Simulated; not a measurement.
Values are calculated unless marked as measured or tabulated.
Problem. Species: Pa+. Configuration: [Rn] 5f0.5 7s2 7p1.5 (fractional occupations, a model configuration). Code: a radial shooting solver on a logarithmic mesh with Libxc functionals. Model: scalar-relativistic Kohn-Sham, PBE, spin-polarised, spherical densities, finite nucleus; open shells are filled with parallel spins first (spin-orbit coupling, left out, can overturn this in heavy ions); Fermi nuclear charge, rms radius 5.6995 fm. Some entries of the table are withheld. Estimate them.

orbital  occ.  eigenvalue (eV)  <r> (bohr)
1s up       1        -112907.0     0.01388
1s down     1        -112907.0     0.01388
2s up       1        -21040.66     0.05827
2s down     1        -21040.66     0.05827
2p up       3        -17560.59     0.05413
2p down     3        -17560.58     0.05413
3s up       1        -5306.880      0.1503
3s down     1        -5306.829      0.1503
3p up       3        -4337.430      0.1543
3p down     3        -4337.376      0.1543
3d up       5        -3479.062      0.1403
3d down     5        -3479.020      0.1403
4s up       1        -1356.436      0.3260
4s down     1        -1356.396      0.3260
4p up       3        -1039.385      0.3506
4p down     3        -1039.351      0.3506
4d up       5        -714.4708      0.3642
4d down     5        -714.4334      0.3642
4f up       7        -368.3645      0.3622
4f down     7        -368.3098      0.3621
5s up       1        -313.4510      0.6818
5s down     1        -313.2712      0.6816
5p up       3        -216.0102      0.7666
5p down     3        -215.7728      0.7663
5d up       5        -111.7923      0.9014
5d down     5        -111.4786      0.9008
6s up       1         -61.7429       1.474
6s down     1         -61.3476       1.475
6p up       3              (1)       1.772
6p down     3              (2)       1.773
5f up     0.5         -18.6368       1.386
5f down     0         -18.2615       1.386
7s up       1         -12.8880       3.461
7s down     1         -12.1406       3.416
7p up     1.5              (3)       4.342
7p down     0              (4)       4.371

Solution. 
(1) 6p up eigenvalue (eV): -36.9495
(2) 6p down eigenvalue (eV): -36.6294
(3) 7p up eigenvalue (eV): -7.9526
(4) 7p down eigenvalue (eV): -7.0412

Run time: the calculation behind this needed 0.33 s of wall time on one thread (processor not recorded).
